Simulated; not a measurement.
input.yaml

```yaml
crystal:
  periodic: [false, false, false]
  atoms:
    - { symbol: Si, position_ang: [-0.935532, 1.160452, -0.99656] }
    - { symbol: "N", position_ang: [0.376128, 0.453582, -0.389117] }
    - { symbol: Ge, position_ang: [0.8244, -0.900042, 0.771442] }
    - { symbol: H, position_ang: [-2.390467, 0.858945, -0.720984] }
    - { symbol: H, position_ang: [-0.777043, 2.287139, -1.97236] }
    - { symbol: H, position_ang: [0.341756, -0.566539, 2.213621] }
    - { symbol: H, position_ang: [2.369703, -1.04415, 0.773095] }
    - { symbol: H, position_ang: [0.191054, -2.249378, 0.320854] }
basis:
  gaussian: { orbitals: def2-SVP }
hamiltonian:
  xc: pbe
  dispersion: d4
phonons: {}
```

Launched with:

```bash
$ dft run input.yaml --threads 1 --pin off --max-ram 2048MiB --backend cpu --events-out ev --progress --plain --runs-dir out
```

Hardware: 1 thread of AMD EPYC 7R43 64-Core Processor (Zen 3), on a shared host.

**Question.** Roughly how long does this run take, and how much memory?

**Answer.** 100 s, with a peak of 0.14 GiB, for 0 ionic steps.
